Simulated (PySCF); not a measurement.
**NMR data sheet: C₅H₈N₂O₂Si**

| Property | Result |
| --- | --- |
| Formula | C5H8N2O2Si |
| SMILES | COC(=O)c1cncn1[SiH3] |
| InChI | InChI=1S/C5H8N2O2Si/c1-9-5(8)4-2-6-3-7(4)10/h2-3H,1,10H3 |
| Degrees of unsaturation | 4 |
| Carbon signals | 5 |
| Proton signals | 4 |

Mapped SMILES: `[CH3:1][O:2][C:3](=[O:4])[c:5]1[cH:6][n:7][cH:8][n:9]1[SiH3:10]`. Each H is labelled by its parent atom.

Method: geometry from PBE0-D3(BJ)/def2-SVP, σ from GIAO-KT3/pcSseg-1, in PySCF (non-relativistic Hamiltonian, one computed conformer, fast rotation and ring inversion assumed for equivalent nuclei, in vacuum).

Shifts are taken against calculated references (same method and geometry level): $^{1}$H and $^{13}$C and $^{29}$Si vs TMS; NH3 for $^{15}$N; H2O for $^{17}$O.

| carbon | δC, type | δH (multiplicity) | HMBC from (2–3 bonds) | span of the C tensor (ppm) |
| --- | --- | --- | --- | --- |
| C1 | 51.6, CH3 | 3.85 (s) | – | 73 |
| C3 | 155.1, C | – | H(C6), H(C1) | 122 |
| C5 | 120.9, C | – | H(C6), H(C8), H(Si10) | 109 |
| C6 | 130.1, CH | 7.58 (m) | H(C8) | 143 |
| C8 | 136.9, CH | 7.28 (m) | H(C6), H(Si10) | 120 |

Other nuclei:
```
  atoms    nucleus                         environment  δ (ppm)  σ (ppm)
H(Si10)    $^{1}$H   hydrogen on a silicon bonded to N     4.93    26.39
   Si10  $^{29}$Si            silicon bonded to N, 3 H    -55.0    420.5
     N7   $^{15}$N  pyridine-type nitrogen of an azole    294.3    -32.3
     N9   $^{15}$N          pyrrole-type ring nitrogen    181.6     80.4
     O4   $^{17}$O               ester carbonyl oxygen    364.7    -35.7
     O2   $^{17}$O                 ester alkoxy oxygen    171.4    157.6
```

1. Carbon types of the structure: 2 × C, 2 × CH, 1 × CH3, leaving 3 H on heteroatoms.
2. δC 155.1: ester carbonyl carbon; it is a carbonyl in resonance with an O or N lone pair, the region of acids, esters and amides.
3. δC 136.9: aromatic CH between two ring heteroatoms.
4. δC 130.1: aromatic CH next to a ring nitrogen.
5. δC 120.9: substituted aromatic carbon next to a ring nitrogen.
6. δH 3.85: hydrogen on a methyl carbon bonded to O; its carbon carries O, an electronegative neighbour.

Shifts are as computed, not scaled to solution data. Of 1309 compounds with measured shifts, 239 miss one by over three times the rms of a fit or turn the order of signals round; such compounds aren't used in these exercises. Unscaled 17O shifts of doubly bonded oxygen tend to come out too high, by tens of ppm or more. Experimental scales use liquid or dissolved standards, which lie at an offset from isolated NH3 (liquid NH3: subtract about 20 ppm) and H2O (liquid H2O: subtract about 36 ppm). Unscaled 15N shifts of sp2 nitrogen come out 20 to 40 ppm too high even then. No couplings were computed; multiplicities are counted from neighbouring protons, with m where these are inequivalent, close in shift, in a saturated or five-membered ring or joined by F or P, and br s for small geminal =CH2 splittings.

Time and hardware: the KT3/pcSseg-1 NMR shielding run behind this (18 atoms in its input) took 48 s (wall time) on one thread of Arm Neoverse V2, with a peak memory of 0.94 GiB. The host was shared with other jobs, which can slow a run.
